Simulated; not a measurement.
Mulliken charges of C2H2O2Se (`O=C1OC[Se]1`) from ωB97M-V/def2-TZVPP (PBE0-D4/def2-TZVP geometry).

```csv
atom,x (Å),y (Å),z (Å),charge (e)
O1,-2.030,-1.171,0.493,-0.233
C2,-0.989,-0.698,0.215,0.205
O3,-0.611,0.594,0.335,-0.193
C4,0.733,0.557,-0.154,-0.123
Se5,0.686,-1.362,-0.517,0.041
H6,1.435,0.840,0.628,0.152
H7,0.836,1.172,-1.045,0.152
```

Question: By hand: the dipole of these point charges (1 e Å = 4.8032 D).

Answer: Σ q r = (0.671, 0.197, -0.201) e Å, of length 0.728 e Å = 3.50 D.

Question: How does the dipole of the full density compare? (Estimate.)

Answer: the program gave: (0.685, 0.272, -0.191) e Å, 3.66 D; the point charges give 0.96 times that, at 5° from its direction.

Point charges leave out the atoms' own dipoles, such as those of lone pairs, and Mulliken's split depends on the basis, so the close match here is no proof of good charges.

Wall times of runs on this molecule (7 atoms): PBE0-D4/def2-TZVPP single point, 1.9 s; PBE0-D4/def2-TZVP vibrational analysis, 74 s. They ran on 4 threads of virtual AMD Turin. The hosts were shared, and the program was a development build.
